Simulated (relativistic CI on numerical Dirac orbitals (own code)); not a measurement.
Method of calculation: Dirac-Coulomb-Breit CI, KLI orbitals optimised for each configuration, QED by a radiative potential, unscaled Slater integrals (own radial code, finite nucleus).

Configurations in the expansion (outside the closed core [Ar] 3d10): 4s²4p⁶4d¹⁰4f³, 4s²4p⁶4d⁹4f⁴, 4s²4p⁵4d¹⁰4f⁴, 4s²4p⁶4d¹⁰4f²5s, 4s²4p⁶4d¹⁰4f²5p, 4s²4p⁴4d¹⁰4f⁵, 4s²4p⁶4d¹⁰4f5s², 4s4p⁶4d¹⁰4f⁴, 4s²4p⁶4d⁹4f³5s, 4s²4p⁶4d¹⁰4f5s5p, 4s²4p⁶4d¹⁰4f²5d, 4s²4p⁶4d⁹4f²5s², 4s²4p⁶4d¹⁰4f5p², 4s²4p⁶4d¹⁰4f5s5d, 4s²4p⁶4d⁹4f³5p, 4s²4p⁶4d¹⁰4f²5f, 4p⁶4d¹⁰4f⁵, 4s²4p⁶4d¹⁰4f²5g, 4s²4p⁶4d¹⁰4f5p5d, 4s²4p⁶4d¹⁰4f²6s, 4s²4p⁵4d¹⁰4f³5s, 4s²4p⁵4d¹⁰4f²5s², 4s²4p⁶4d¹⁰4f5d², 4s²4p⁶4d¹⁰4f²6p, 4s²4p⁶4d¹⁰4f²6d, 4s²4p⁶4d¹⁰4f²6g, 4s4p⁶4d¹⁰4f²5s², 4s²4p⁶4d¹⁰4f²7s, 4p⁶4d¹⁰4f⁴5s. Levels of other configurations are missing.

At this charge energies of transitions that change n are usually good to better than 1 %, and those within a shell (Δn = 0) to a few per cent.

Outline of the computed level scheme of Lr LV. Lowest level of each configuration: 4s²4p⁶4d¹⁰4f³ ⁴I°9/2 at 0.000 eV; 4s²4p⁶4d⁹4f⁴ ⁴H9/2 at 354.604 eV.

Some strong electric-dipole decays among the lowest 45 levels: 4s²4p⁶4d⁹4f⁴ ⁴H9/2 → 4s²4p⁶4d¹⁰4f³ ⁴I°9/2 (4.5e+09 s⁻¹).

LS names give the leading component of a level, which can be under half, so a name can repeat, a term be missing and a line seem to break the LS rules.

The calculation behind this took 13 s (wall time) on one thread (processor not recorded).
